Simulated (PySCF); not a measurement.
The aim was a calculation of C₃H₇O (SMILES C[C-](C)O), charge -1, singlet, geometry from GFN2-xTB with HF/6-31G* in PySCF.

PySCF was given this input:
```python
from pyscf import gto, scf

mol = gto.M(
    atom='''
O     0.07243737    1.40320982   -0.19733602
C    -0.00374291    0.03902709    0.51456769
H     0.67877388    1.90342080    0.35574421
C    -1.29548155   -0.57666788   -0.04347091
C     1.16825520   -0.77939168   -0.07495182
H    -1.32161314   -0.69032542   -1.14781489
H     1.15603930   -0.89633139   -1.17974156
H    -2.15685030    0.03773779    0.23654104
H    -2.15685030    0.03773779    0.23654104
H     2.12944108   -0.31822607    0.18678398
H    -1.44057069   -1.57307732    0.39121968
H     1.16109647   -1.78668206    0.35908608
''',
    basis='6-31g*',
    charge=-1,
    spin=0,
    verbose=4,
)

mf = scf.RHF(mol)
mf.kernel()
```

What the program printed (banner, timings and long lists left out):

```
Traceback (most recent call last):
  File "input.py", line 3, in <module>
  File "site-packages/pyscf/gto/mole.py", line 119, in M
  File "site-packages/pyscf/gto/mole.py", line 2604, in build
  File "site-packages/pyscf/gto/mole.py", line 2392, in nelec
RuntimeError: Electron number 35 and spin 0 are not consistent
Note mol.spin = 2S = Nalpha - Nbeta, not 2S+1
```

Question: Why isn't this the intended calculation, and what should change?

Answer: The line of atom 8 was pasted twice. The program stops before any SCF cycle: `RuntimeError: Electron number 35 and spin 0 are not consistent`. Mend: delete the second copy.
```diff
     atom='''
-O     0.07243737    1.40320982   -0.19733602
-C    -0.00374291    0.03902709    0.51456769
-H     0.67877388    1.90342080    0.35574421
-C    -1.29548155   -0.57666788   -0.04347091
-C     1.16825520   -0.77939168   -0.07495182
-H    -1.32161314   -0.69032542   -1.14781489
-H     1.15603930   -0.89633139   -1.17974156
-H    -2.15685030    0.03773779    0.23654104
-H    -2.15685030    0.03773779    0.23654104
-H     2.12944108   -0.31822607    0.18678398
-H    -1.44057069   -1.57307732    0.39121968
-H     1.16109647   -1.78668206    0.35908608
+O     0.072437    1.403210   -0.197336
+C    -0.003743    0.039027    0.514568
+H     0.678774    1.903421    0.355744
+C    -1.295482   -0.576668   -0.043471
+C     1.168255   -0.779392   -0.074952
+H    -1.321613   -0.690325   -1.147815
+H     1.156039   -0.896331   -1.179742
+H    -2.156850    0.037738    0.236541
+H     2.129441   -0.318226    0.186784
+H    -1.440571   -1.573077    0.391220
+H     1.161096   -1.786682    0.359086
 ''',
```
The mended run converges to -192.40026 Eh.
